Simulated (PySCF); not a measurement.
Isomers of C5H9NOSi2, one GFN2-xTB conformer each. Single-point energies are computed at PBE0/pcSseg-1 (PySCF, gas phase, no added dispersion term), electronic only.

Question: Rank them by PBE0/pcSseg-1 energy, lowest first (kcal/mol).
A. `[CH2:1]=[C:2]1[CH2:3][C@:4]([C:5]#[N:6])([O:7][SiH3:8])[SiH2:9]1` with C3–C4–O7–Si8 -179°
B. `[CH:1]#[C:2][C:3](=[O:4])[C@@H:5]1[CH2:6][SiH2:7][Si@H:8]1[NH2:9]` with C2–C3–C5–C6 -152°, Si7–Si8–N9–H -105° and 31°, C3–C5–C6–Si7 -70°, C5–C6–Si7–Si8 -24°, C6–Si7–Si8–N9 -79°, C3–C5–Si8–Si7 87°
C. `[CH3:1][O:2][C:3]1=[CH:4][C@H:5]([C:6]#[N:7])[SiH2:8][SiH2:9]1` with C1–O2–C3–C4 3°
D. `[N:1]#[C:2][Si:3]1([O:4][SiH3:5])[CH2:6][CH:7]=[CH:8][CH2:9]1` with C2–Si3–O4–Si5 -45°
E. `N#C[C@@]12CO[C@@H](C1)[SiH2][SiH2]2`
F. `[N:1]#[C:2][C:3]1=[C:4]([CH2:5][CH2:6][OH:7])[SiH2:8][SiH2:9]1` with C3–C4–C5–C6 151°, C4–C5–C6–O7 52°, C5–C6–O7–H 63°
G. `[CH2:1]=[CH:2][C@@H:3]1[CH2:4][Si@H:5]([C:6]#[N:7])[O:8][SiH2:9]1` with C1–C2–C3–C4 -131°, C2–C3–C4–Si5 -157°, C3–C4–Si5–C6 138°, C4–Si5–O8–Si9 -7°, Si5–O8–Si9–C3 -10°
H. `[O:1]=[CH:2][NH:3][C:4]1=[CH:5][SiH2:6][CH:7]=[CH:8][SiH2:9]1` with O1–C2–N3–C4 0°, C2–N3–C4–C5 180°
I. `[N:1]#[C:2][CH2:3][C@:4]1([SiH3:5])[CH:6]=[CH:7][O:8][SiH2:9]1` with C2–C3–C4–Si5 -67°

Answer: D (0.0), G (8.4), H (49.9), I (52.2), E (63.3), C (73.3), F (74.4), A (80.5), B (87.9).

As drawn, the lowest has a C≡N group, an Si–O bond and a C=C bond outside aromatic rings, which the highest lacks; the highest has a four-membered ring, a C=O bond and a C≡C bond, which the lowest lacks. Neighbours under 2.5 kcal/mol apart (O=CNC1=C[SiH2]C=C[SiH2]1 and N#CC[C@]1([SiH3])C=CO[SiH2]1; COC1=C[C@H](C#N)[SiH2][SiH2]1 and N#CC1=C(CCO)[SiH2][SiH2]1) can change places with a better method, another conformer or zero-point energy. GFN2-xTB itself gives, in the same order: 0.0, 8.1, 51.5, 23.4, 47.3, 65.1, 77.6, 36.4, 79.3. Both levels put the same isomer lowest; measured from each level's own lowest isomer, the values differ by up to 44.1 kcal/mol (C=C1C[C@](C#N)(O[SiH3])[SiH2]1: 36.4 against 80.5).

Question: Which frontier levels, dipoles and rotational constants go with these structures?

Answer: 
```
                             SMILES  HOMO (eV, PBE0/pcSseg-1)  LUMO (eV)  dipole (D)       A, B, C (MHz)
            N#C[Si]1(O[SiH3])CC=CC1                     -7.44      -0.49        3.66  1509, 853.0, 660.2
     C=C[C@@H]1C[Si@H](C#N)O[SiH2]1                     -7.47      -0.86        4.33  2397, 682.9, 596.6
           O=CNC1=C[SiH2]C=C[SiH2]1                     -7.05      -0.96        3.35  2326, 847.6, 630.7
       N#CC[C@]1([SiH3])C=CO[SiH2]1                     -6.88      -0.10        3.34  1719, 972.5, 816.7
N#C[C@@]12CO[C@@H](C1)[SiH2][SiH2]2                     -7.31      -0.68        3.61   2083, 1050, 865.9
      COC1=C[C@H](C#N)[SiH2][SiH2]1                     -7.16      -0.63        3.96  1526, 936.4, 641.4
          N#CC1=C(CCO)[SiH2][SiH2]1                     -7.79      -1.72        4.52  1581, 935.6, 607.6
     C=C1C[C@](C#N)(O[SiH3])[SiH2]1                     -7.74      -1.15        3.61  1893, 807.7, 712.2
     C#CC(=O)[C@@H]1C[SiH2][Si@H]1N                     -6.84      -1.66        3.29  1736, 982.4, 755.3
```

Cost: 9 timed runs behind this (PBE0/pcSseg-1 NMR shielding; inputs of 18 atoms) took 34 to 95 s of wall time each (median 72 s), on one thread of various Arm Neoverse processors (where recorded). Some hosts were shared, so the times are rough.
